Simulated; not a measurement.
Results of a calculation; reference values are marked as such.
The nuclear charge of the astatine ion At2+ is varied continuously with 83 electrons held in [Hg] 6p3. Code: a radial shooting solver on a logarithmic mesh with Libxc functionals. Model: Dirac Kohn-Sham, PBE, spin-unpolarised, spherical densities, point nucleus; open shells are shared between the two j in proportion to 2j + 1. By the Hellmann-Feynman theorem dE/dZ = E(electron-nucleus)/Z, the electronic potential at the nucleus.

Z     E (hartree)  E(electron-nucleus)/Z (hartree)   HOMO  e(HOMO) (eV)  <r> HOMO (bohr)
84    -22247.4046                         -672.522  6p3/2       -12.214            2.718
84.1  -22314.7228                         -673.842  6p3/2       -13.129            2.684
84.2  -22382.1731                         -675.164  6p3/2       -14.059            2.650
84.3  -22449.7557                         -676.487  6p3/2       -15.006            2.619
84.4  -22517.4706                         -677.812  6p3/2       -15.968            2.588
84.5  -22585.3182                         -679.139  6p3/2       -16.945            2.559
84.6  -22653.2984                         -680.466  6p3/2       -17.937            2.531
84.7  -22721.4115                         -681.796  6p3/2       -18.944            2.504
84.8  -22789.6575                         -683.126  6p3/2       -19.965            2.478
84.9  -22858.0368                         -684.459  6p3/2       -21.000            2.453
85    -22926.5493                         -685.792  6p3/2       -22.050            2.429
85.1  -22995.1953                         -687.128  6p3/2       -23.112            2.406
85.2  -23063.9749                         -688.465  6p3/2       -24.189            2.383
85.3  -23132.8883                         -689.803  6p3/2       -25.279            2.361
85.4  -23201.9357                         -691.144  6p3/2       -26.382            2.340
85.5  -23271.1171                         -692.485  6p3/2       -27.498            2.319
85.6  -23340.4328                         -693.829  6p3/2       -28.627            2.299
85.7  -23409.8829                         -695.174  6p3/2       -29.768            2.279
85.8  -23479.4677                         -696.521  6p3/2       -30.923            2.260
85.9  -23549.1872                         -697.869  6p3/2       -32.090            2.242
86    -23619.0416                         -699.220  6p3/2       -33.269            2.224

The central difference of E at Z = 85 is -685.793 hartree, to compare with the third column; the second derivative is -13.3 hartree.

Run times: 21 timed runs behind this took 0.24 to 0.25 s of wall time each (median 0.25 s), on one thread (processor not recorded).
